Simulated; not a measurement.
Molecule: HgCl, charge 1, multiplicity 1. 
Coordinates optimised at B3LYP-D3(BJ)/def2-TZVP:
SMILES: [Cl][Hg+]
```xyz
2

Hg     0.0000     0.0000    -0.3980
Cl     0.0000     0.0000     1.8728
```
Charge +1, spin multiplicity 1.

Wanted: vertical triplet-singlet gap (E(triplet) - E(singlet); each state is the SCF solution reached for its spin; for the singlet T1 is 0.025), in kcal/mol. Conventions: valence correlation only, UHF/UKS for unpaired electrons, spin-orbit terms neglected. The frozen core is the preceding noble-gas configuration, with the filled d and f shells of earlier blocks. Elements after Kr use the def2 effective core potentials (scalar-relativistic). CBS marks a two-point X^-3 extrapolation of the correlation energy; Hartree-Fock from the larger set. [CCSD(T)-MP2]/basis is that difference in the basis named.

```csv
level,program,vertical triplet-singlet gap (kcal/mol),minus last row
HF/def2-TZVPPD,unnamed code,26.2,-16.8
r2SCAN/def2-TZVPD,unnamed code,37.8,-5.2
PBE0/def2-TZVPD,unnamed code,39.7,-3.3
CAM-B3LYP/def2-TZVPD,unnamed code,38.2,-4.8
wB97X-V/def2-TZVPD,unnamed code,41.6,-1.4
B2PLYP/def2-TZVPD,unnamed code,41.0,-2.0
MP2/def2-TZVPPD,unnamed code,40.6,-2.4
RI-MP2/def2-QZVPPD,unnamed code,41.8,-1.2
SCS-MP2/def2-SVPD,unnamed code,40.8,-2.2
CCSD/def2-TZVPPD,unnamed code,38.8,-4.2
CCSD(T)/def2-SVPD,unnamed code,41.3,-1.7
CCSD(T)/def2-TZVPPD,unnamed code,41.4,-1.6
"RI-MP2/CBS(def2-TZVPPD,def2-QZVPPD)+[CCSD(T)-MP2]/def2-SVPD",unnamed code,43.7,0.7
"RI-MP2/CBS(def2-TZVPPD,def2-QZVPPD)+[CCSD(T)-MP2]/def2-QZVPPD",unnamed code,43.2,0.2
"CCSD(T)/CBS(def2-TZVPPD,def2-QZVPPD)",unnamed code,43.0,0.0
```
